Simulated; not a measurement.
Cost and result up the ladder for Ag(CNMe)Cl (C2H3AgClN) (8 atoms). The state is a singlet with charge 0. Geometry: r2SCAN-D4/def2-SVP.

Cartesian coordinates in Å:
```
Ag -2.7530 0.3136 0.2365
C -0.7870 0.0887 0.0667
C 1.7670 -0.2018 -0.1523
Cl -5.0063 0.5733 0.4330
N 0.3719 -0.0400 -0.0306
H 2.1272 -0.9127 0.6059
H 2.2687 0.7661 -0.0061
H 2.0114 -0.5871 -1.1531
```

The program on 2 threads of Intel Xeon 6975P-C on a shared host. Times are rough, and most runs start from the orbitals of an earlier one. PBE0-D4/def2-TZVP serves as the yardstick here, not as an exact answer. Differences are given only for rows in sets of like size (and for xTB, whose basis is part of the method), since another set adds its own error. Binding counts from free atoms at the same level (Ag doublet, C triplet, Cl doublet, N quartet, H doublet; other spins of the atoms weren't run), without zero-point energy or a counterpoise term.

In the def2 sets Ag takes a core potential; there is no spin–orbit coupling. B3LYP takes the VWN-RPA correlation. Correlated methods freeze 8 core orbitals; core or outer-core shells of Ag are correlated, in sets that lack core-valence functions. The rows differ in basis, and correlated rows in double-zeta sets carry the largest basis error. No other spin state of charge 0 was run. Another isomer (singlet) lies 0.52 eV lower at PBE0-D4/def2-TZVP; other spin states weren't run for this one.

Correlated methods converge slowly with the basis, most of all in double-zeta sets.

```csv
level,functions,binding energy per atom (eV),difference from PBE0-D4/def2-TZVP (eV),remarks
PBE-D4/def2-TZVP (with forces),188,3.96,0.13,–
PBE0-D4/def2-SVP,106,3.87,–,–
revPBE-D4/def2-TZVP,188,3.84,0.00,–
r2SCAN-D4/def2-TZVP,188,3.84,0.01,–
PBE0-D4/def2-TZVP,188,3.83,0.00,–
PBE-D4/def2-SVP,106,4.00,–,–
CCSD(T)/def2-SVP,106,3.63,–,test for broken spin undecided
B3LYP-D4/def2-TZVP,188,3.80,-0.03,–
B97M-V/def2-TZVP,188,3.81,-0.02,–
MP2/def2-TZVP,188,3.80,-0.03,test for broken spin undecided
```

Problem. Estimate how long each takes.

Solution. PBE-D4/def2-SVP 0.9 s; PBE0-D4/def2-SVP 1.4 s; revPBE-D4/def2-TZVP 1.6 s; MP2/def2-TZVP 2 s; PBE-D4/def2-TZVP (with forces) 2 s; B3LYP-D4/def2-TZVP 2.1 s; PBE0-D4/def2-TZVP 2.3 s; r2SCAN-D4/def2-TZVP 3 s; B97M-V/def2-TZVP 6 s; CCSD(T)/def2-SVP 10 s. On shared hardware such times vary by a factor of up to 3.
